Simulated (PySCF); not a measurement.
## Computed properties of Al(F)2(OH)(HOMe) (CH5AlF2O2), SMILES CO.[OH][Al]([F])[F] (of its parts, which are bonded in the computed structure), neutral, multiplicity 1

Al(F)2(OH)(HOMe) (CH₅AlF₂O₂), SMILES OC.[OH][Al]([F])[F] (of its parts, which are bonded in the computed structure), neutral, multiplicity 1. The structure is a stationary point at TPSSh-D3(BJ)/def2-SVP. The structure was generated by enumeration; whether it is a known compound was not checked. One conformer was computed; it need not be the lowest. All values are computed for the isolated molecule unless a solvent is named; none is compared with measurement here.

**Structure.** All 27 harmonic modes at TPSSh-D3(BJ)/def2-SVP (PySCF) are real, so it is a minimum.

**Vibrations.** The strongest infrared lines (harmonic, unscaled, degenerate partners summed) lie at 673 cm⁻¹ (185 km/mol, H 81 %, O 17 %), 3650 cm⁻¹ (163 km/mol, H 94 %), 909 cm⁻¹ (160 km/mol, Al 52 %, F 39 %). The softest mode is at 68 cm⁻¹ and the zero-point energy is 45.9 kcal/mol.

**Electronic structure.** PBE0/def2-TZVP (PySCF) places the frontier levels at -8.89 and -0.08 eV, a gap of 8.81 eV, and gives a dipole moment of 4.47 D and a mean polarisability of 41.0 bohr³. PBE/def2-TZVP (PySCF) at the same geometry gives -7.13 and -1.01 eV, so its gap is 2.69 eV narrower. An orbital gap is neither the optical nor the fundamental gap.

**Excitations.** TDA-B3LYP/def2-SVPD (PySCF) has S1 at 6.96 eV (178 nm, f = 0.034, weak); the most intense of the 10 singlets computed lies at 7.58 eV (f = 0.07). T1 (TDA) is at 6.70 eV, 0.26 eV under S1. TDA-PBE/def2-SVPD (PySCF) puts S1 at 6.11 eV. No vertical singlet excitation falls in the visible range (under 3.1 eV).

**NMR.** GIAO shifts at B3LYP/pcSseg-1 (PySCF) (non-relativistic, atoms alike by connectivity averaged): ¹³C at 60.4 ppm against TMS; ¹H from 1.0 to 4.2 ppm against TMS; ¹⁹F at -218.4 ppm against CFCl3.
